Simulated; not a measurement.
The numbers below are computed, except where a source is named.
The protactinium ion Pa+, configuration [Rn] 5f3 7s1 (not the ground configuration).

Level of theory: scalar-relativistic Kohn-Sham, PBE, spin-polarised, spherical densities, point nucleus; open shells are filled with parallel spins first (spin-orbit coupling, left out, can overturn this in heavy ions) (a radial shooting solver on a logarithmic mesh with Libxc functionals).

Energy parts (eV):
total: -740305.10
kinetic: 867855.64
electron-nucleus: -1871470.93
Hartree: 275903.41
exchange-correlation: -12593.22

Orbitals (lengths in bohr, moments of r in powers of bohr; <r^-3> diverges for s and p1/2; r(90%) holds 90 % of the orbital's charge):
orbital,occ.,eigenvalue (eV),<r^-3>,<r>,<1/r>,r(90%)
1s up,1,-113056.9,-,0.01386,120.7,0.0256
1s down,1,-113056.9,-,0.01386,120.7,0.0256
2s up,1,-21051.46,-,0.05821,28.41,0.0909
2s down,1,-21051.46,-,0.05821,28.41,0.0909
2p up,3,-17542.66,45390,0.05413,23.82,0.0885
2p down,3,-17542.65,45390,0.05413,23.82,0.0885
3s up,1,-5295.684,-,0.1502,10.48,0.221
3s down,1,-5295.482,-,0.1502,10.48,0.221
3p up,3,-4319.414,10960,0.1543,9.181,0.231
3p down,3,-4319.205,10960,0.1543,9.182,0.231
3d up,5,-3461.097,1229,0.1403,8.530,0.217
3d down,5,-3460.936,1229,0.1403,8.530,0.217
4s up,1,-1340.593,-,0.3258,4.565,0.466
4s down,1,-1340.454,-,0.3258,4.564,0.466
4p up,3,-1021.719,2863,0.3506,4.023,0.506
4p down,3,-1021.603,2863,0.3506,4.022,0.506
4d up,5,-696.8259,291.8,0.3642,3.633,0.539
4d down,5,-696.7016,291.8,0.3642,3.633,0.539
4f up,7,-350.6838,64.72,0.3623,3.287,0.562
4f down,7,-350.4867,64.72,0.3622,3.287,0.562
5s up,1,-296.7484,-,0.6825,2.044,0.963
5s down,1,-296.0623,-,0.6817,2.047,0.962
5p up,3,-199.2252,662.0,0.7693,1.762,1.10
5p down,3,-198.2697,665.5,0.7680,1.766,1.09
5d up,5,-95.7781,54.08,0.9105,1.451,1.33
5d down,5,-94.4864,54.53,0.9081,1.455,1.32
5f up,3,-6.3185,4.184,1.711,0.8121,2.91
5f down,0,-4.7694,4.147,1.737,0.8058,2.98
6s up,1,-49.7079,-,1.522,0.8628,2.17
6s down,1,-48.0645,-,1.525,0.8605,2.17
6p up,3,-26.9460,101.7,1.890,0.6814,2.73
6p down,3,-25.4684,100.3,1.896,0.6783,2.74
7s up,1,-8.9851,-,3.899,0.3210,5.61
7s down,0,-7.7287,-,3.890,0.3213,5.57

The highest occupied level is 5f up at -6.319 eV. The configuration is held as typed, so some empty levels lie below it. Spin moment in Bohr magnetons: 4. Summed over all electrons, <r^2> = 77.50 bohr^2, which gives a Langevin (diamagnetic) susceptibility term of -61.4 x 10^-6 cm^3/mol. The density falls to 0.001 e/bohr^3 at r = 4.70 bohr.

The calculation behind this took 0.52 s of wall time on one thread (processor not recorded).
